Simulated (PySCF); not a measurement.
An equivalent PySCF input for Ac⁺ (actinium, charge +1), [Rn] 7s2, closed-shell 1S, with the spin-free X2C one-electron Hamiltonian (Gaussian nucleus):

```python
from pyscf import gto, scf, dft, mp, cc
import basis_set_exchange as bse
mol = gto.M(atom="Ac 0 0 0", charge=1, spin=0, symmetry="D2h",
            basis=gto.basis.parse(bse.get_basis("cc-pwCVTZ-X2C", elements=["Ac"], fmt="nwchem", header=False)),
            nucmod="G")
mf = dft.UKS(mol, xc="TPSS").sfx2c1e()
mf.irrep_nelec = {'Ag': (13, 13), 'B1g': (3, 3), 'B2g': (3, 3), 'B3g': (3, 3), 'Au': (1, 1), 'B1u': (7, 7), 'B2u': (7, 7), 'B3u': (7, 7)}
mf.kernel()
```

It reaches the same state as the run whose output follows, with an energy that differs only through the grid. The run itself started from symmetry-adapted Hartree-Fock orbitals and held the occupation by maximum overlap, on a logarithmic radial grid, so the iterations belong to that start.

```
SCF conv_tol = 1e-09
number electrons alpha = 44  beta = 44
XC functionals = TPSS
    J. Tao, J. P. Perdew, V. N. Staroverov, and G. E. Scuseria.,  Phys. Rev. Lett. 91, 146401 (2003)
    J. P. Perdew, J. Tao, V. N. Staroverov, and G. E. Scuseria.,  J. Chem. Phys. 120, 6898 (2004)
    J. Tao, J. P. Perdew, V. N. Staroverov, and G. E. Scuseria.,  Phys. Rev. Lett. 91, 146401 (2003)
    J. P. Perdew, J. Tao, V. N. Staroverov, and G. E. Scuseria.,  J. Chem. Phys. 120, 6898 (2004)
cycle= 1 E= -25707.1995562465  delta_E= -0.0249  |g|= 0.165  |ddm|= 1.22
cycle= 2 E= -25707.2000170218  delta_E= -0.000461  |g|= 0.117  |ddm|= 0.0915
cycle= 3 E= -25707.2003268181  delta_E= -0.00031  |g|= 0.00649  |ddm|= 0.0331
cycle= 4 E= -25707.2003322383  delta_E= -5.42e-06  |g|= 0.00192  |ddm|= 0.00617
cycle= 5 E= -25707.2003326766  delta_E= -4.38e-07  |g|= 6.78e-05  |ddm|= 0.00196
cycle= 6 E= -25707.2003326789  delta_E= -2.22e-09  |g|= 1.21e-05  |ddm|= 0.000455
cycle= 7 E= -25707.200332679  delta_E= -8.73e-11  |g|= 3.27e-07  |ddm|= 6.06e-05
converged SCF energy = -25707.200332679  <S^2> = -7.1054274e-15  2S+1 = 1
```

Spin-orbit coupling, which splits the p, d and f shells strongly at this Z, is absent.

The PySCF run behind this needed 42 s on one thread of Arm Neoverse V1. The host was shared with other jobs. Work shared with other runs, such as the integrals, isn't counted.
